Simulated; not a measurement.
Abridged output of a molecular run:

```
Functional definition: HF
1638 factors; integrals over basis functions are off by at most 1.0e-3 eV
mean field evaluation 1: about -11678.2433 eV, gradient 3.1e1 eV
mean field evaluation 2: about -11678.5171 eV, gradient 3.1e1 eV
mean field evaluation 4: about -11681.3089 eV, gradient 4.1e0 eV
mean field evaluation 8: about -11681.3674 eV, gradient 2.5e-1 eV
mean field -11681.36774138 eV, -429.2823465804 hartree, gradient 2.3e-6 eV, S^2 0.000000; 0 other end points of the search recorded, 0 dependent functions left out
8 core orbitals not correlated: weight in the atoms' cores, before any rotation towards them, 1.000 or more for the frozen orbitals, at most 0.000 for the correlated occupied ones
reference -11681.36774138 eV, -429.2823465804 hartree; 19, 19 occupied and 217, 217 virtual orbitals, 1638 factors
second order -28.50332690 eV of doubles, -0.00000000 eV of singles
cycle   1  -28.30348674 eV  change    2.0e-1 eV  update   1.3e-1
cycle   2  -29.06001767 eV  change   -7.6e-1 eV  update   4.1e-2
cycle   3  -29.23188755 eV  change   -1.7e-1 eV  update   2.2e-2
cycle   4  -29.22068055 eV  change    1.1e-2 eV  update   6.0e-3
cycle   5  -29.21746884 eV  change    3.2e-3 eV  update   2.5e-3
cycle   6  -29.21894230 eV  change   -1.5e-3 eV  update   7.3e-4
cycle   7  -29.21895909 eV  change   -1.7e-5 eV  update   3.0e-4
cycle   8  -29.21886717 eV  change    9.2e-5 eV  update   9.4e-5
cycle   9  -29.21891545 eV  change   -4.8e-5 eV  update   4.0e-5
cycle  10  -29.21893898 eV  change   -2.4e-5 eV  update   1.4e-5
perturbative correction -1.15632840 eV, -0.0424942847 hartree
Total energy: -11711.74300876 eV, -430.3986170674 hartree
```

Its atoms:

Cartesian coordinates in Å:
```
C 2.1666 -0.6636 -0.4110
C 0.9187 -0.3832 -0.6516
C -0.3373 -0.0795 -0.7921
F -0.9468 -0.1738 -2.0010
Sn -1.5755 0.5930 0.8194
H 2.9424 0.0914 -0.5003
H 2.4755 -1.6645 -0.1239
H -2.1738 2.1434 0.4404
H -0.5995 0.6359 2.2122
H -2.8703 -0.4992 1.0076
```

Q: Which basis set was used?
A. def2-SVPD
B. def2-TZVPP
C. cc-pV(Q+d)Z
D. def2-QZVPP

A: B. It gives 244 functions.

Q: Write the keys of the input that set method, charge and spin (a neutral closed shell needs none for the last two).

A: 
```yaml
correlation: {method: ccsd_t}
```

Wall-clock time of a run on this molecule (10 atoms): CCSD(T)/def2-TZVPP single point, 67 s. It ran on 4 threads of AMD EPYC 9R45. The host was shared with other jobs. The program was a development build.
